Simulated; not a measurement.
Ir+, configuration [Xe] 4f14 5d7 6s1.

Calculated with a radial shooting solver on a logarithmic mesh with Libxc functionals: Dirac Kohn-Sham, BLYP, spin-unpolarised, spherical densities, finite nucleus; open shells fill j = l - 1/2 first; Fermi nuclear charge, rms radius 5.4032 fm.

Energy parts (eV):
part                       energy
total                  -485865.87
kinetic                 553382.96
electron-nucleus      -1218514.17
Hartree                 188779.74
exchange-correlation     -9514.40

Orbitals (lengths in bohr, moments of r in powers of bohr; r(max) is where P^2 peaks):
orbital  occ.  eigenvalue (eV)       <r^4>      <r^2>   r(max)   <1/r>  small-component weight
1s1/2       2        -75998.37   4.814e-07  0.0004197  0.01082   92.14                8.50e-02
2s1/2       2        -13292.15  0.00007086   0.006361  0.06251   22.56                1.94e-02
2p1/2       2        -12737.40  0.00004231   0.004516  0.04620   22.53                1.95e-02
2p3/2       4        -11109.43  0.00006391   0.005709  0.05335   18.59                1.74e-02
3s1/2       2        -3114.498    0.002593    0.04140   0.1759   8.282                6.44e-03
3p1/2       2        -2865.041    0.002270    0.03783   0.1644   8.199                6.39e-03
3p3/2       4        -2508.613    0.003079    0.04431   0.1790   7.175                5.79e-03
3d3/2       4        -2090.511    0.002061    0.03412   0.1397   7.072                5.68e-03
3d5/2       6        -2013.475    0.002260    0.03590   0.1437   6.835                5.52e-03
4s1/2       2        -670.2847     0.05939     0.2024   0.3977   3.495                2.16e-03
4p1/2       2        -564.8877     0.06397     0.2074   0.3964   3.386                2.07e-03
4p3/2       4        -480.5457     0.08641     0.2412   0.4268   3.030                1.84e-03
4d3/2       4        -307.4205      0.1064     0.2579   0.4210   2.822                1.64e-03
4d5/2       6        -291.7658      0.1167     0.2702   0.4305   2.739                1.58e-03
4f5/2       6         -71.5817      0.2578     0.3463   0.3925   2.333                1.19e-03
4f7/2       8         -68.4623      0.2745     0.3567   0.3972   2.300                1.17e-03
5s1/2       2        -105.6610       1.693      1.076   0.8915   1.392                5.20e-04
5p1/2       2         -72.5428       2.502      1.284   0.9469   1.264                4.39e-04
5p3/2       4         -58.9440       3.621      1.538    1.028   1.135                3.72e-04
5d3/2       4         -15.8090       19.37      3.204    1.278  0.8018                1.91e-04
5d5/2       3         -14.5536       23.08      3.480    1.319  0.7693                1.77e-04
6s1/2       1         -13.5216       108.2      8.371    2.335  0.4672                6.81e-05
6p1/2       0          -7.9774       287.1      13.39    2.869  0.3665                4.09e-05
6p3/2       0          -6.9935       412.4      16.13    3.178  0.3310                3.39e-05

The highest occupied level is 6s1/2 at -13.522 eV. For comparison, the ionisation energy in NIST's Atomic Spectra Database is 17.0 eV (semi-empirical). In exact Kohn-Sham theory the highest level is minus the ionisation energy, but local and semilocal functionals leave it too shallow, through self-interaction and a potential that decays too fast; potentials with the right tail come closer. The electron density at the nucleus is 1.821e+06 e/bohr^3. Summed over all electrons, <r^2> = 52.60 bohr^2, which gives a Langevin (diamagnetic) susceptibility term of -41.7 x 10^-6 cm^3/mol. The density falls to 0.001 e/bohr^3 at r = 4.11 bohr.

Beside tabulated values, note that spin-unpolarised runs miss the spin-polarisation part of the exchange energy of open shells.

The run behind this took 0.25 s of wall time on one thread (processor not recorded).
